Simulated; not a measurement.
Input file:

```yaml
crystal:
  periodic: [false, false, false]
  atoms:
    - { symbol: Ge, position_ang: [0.0, 0.0, 0.0] }
    - { symbol: H, position_ang: [0.0, 0.0, 1.8] }
    - { symbol: O, position_ang: [1.6691, 0.0, -0.5894] }
    - { symbol: H, position_ang: [1.9855, -0.9521, -0.7061] }
    - { symbol: Cl, position_ang: [-1.0456, 1.8115, -0.7393] }
    - { symbol: O, position_ang: [-0.8337, -1.4443, -0.5894] }
    - { symbol: H, position_ang: [-1.2883, -1.91, 0.183] }
    - { symbol: F, position_ang: [0.0, 0.0, 3.02] }
magnetization:
  spin_polarized: true
  initial_magnetization: 1
basis:
  gaussian: { orbitals: def2-SVP }
hamiltonian:
  xc: pbe0
relax:
  f_tol: 0.15
  max_steps: 25
  restrain:
    - { distance: [1, 7], at: 0.92, k: 30.0 }
    - { distance: [0, 1], at: 2.75, k: 30.0 }
```

Command:

```bash
$ dft run input.yaml --threads 4 --pin off --max-ram 5120MiB --backend cpu --events-out ev --progress --plain --runs-dir out
```

Hardware: 4 threads of AMD EPYC 7B13 (Zen 3) (shared host).

Roughly how long does this run take, and how much memory?

78 s, with a peak of 0.39 GiB, for 25 ionic steps.
